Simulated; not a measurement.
Reactions of `O[SiH](I)[SiH2]F`.

Program: an electronic-structure code. Geometries: PBE0-D4/def2-TZVP. ΔE: electronic, gas phase. CCSD(T)/CBS is the MP2 limit (def2-TZVPP, def2-QZVPP) plus CCSD(T) − MP2 in def2-TZVPP, frozen cores. This one scheme is used for every species, atoms too. No spin–orbit coupling; open shells (•) take unrestricted orbitals. Spin–orbit coupling would lower the free atoms: a little for F, O, Si; strongly for I. Elements past krypton have def2 core potentials. Bonds to Ge, I are less sure, by a few kJ/mol each and by 10 to 20 or more in all where they break to atoms, as the def2 sets lack core-valence functions. Scalar relativity is left out up to krypton. Each species was taken in one conformer, which may not be the lowest.

(1) Order these by ΔE at CCSD(T)/CBS, lowest first. (Best estimate.)
A. `O[SiH](I)[SiH2]F` → `O[SiH](F)I` + `[SiH2]`
B. `O[SiH](I)[SiH2]F` + `CF` → `O[SiH](I)CF` + `F[SiH3]`
C. `O[SiH](I)[SiH2]F` + `C[BH][GeH2][SiH3]` → `CB[SiH](O)I` + `F[SiH2][GeH2][SiH3]`
D. `O[SiH](I)[SiH2]F` → F• + 4 H• + I• + O• + 2 Si•
E. `O[SiH](I)[SiH2]F` + `C=CC` → `C=C[SiH](O)I` + `C[SiH2]F`
F. `O[SiH](I)[SiH2]F` + NH₃ → `N[SiH](O)[SiH2]F` + HI
G. `O[SiH](I)[SiH2]F` + H₂ → `O[SiH2]I` + `F[SiH3]`
H. `O[SiH](I)[SiH2]F` + H₂ → `O[SiH2][SiH2]F` + HI

Largest T1 diagnostic: 0.014, for `[SiH2]`.

Answers

(1) E (-14.9 kcal/mol), G (-7.0 kcal/mol), C (-3.9 kcal/mol), B (+0.7 kcal/mol), F (+9.0 kcal/mol), H (+19.9 kcal/mol), A (+48.3 kcal/mol), D (+721.0 kcal/mol).

Wall times of runs on species here (2 to 13 atoms): PBE0-D4/def2-TZVPP single point (18 runs), 0.05 to 14 s each on 2 to 4 threads; CCSD(T)/def2-TZVPP single point (18 runs), 0.1 s to 4.7 min each on 2 to 4 threads, plus one NVIDIA H100 GPU for 2 of the runs. They ran on various AMD EPYC, Arm Neoverse and Intel Xeon processors (where recorded). Some hosts and some GPUs were shared, so the times are rough. The program was a development build.
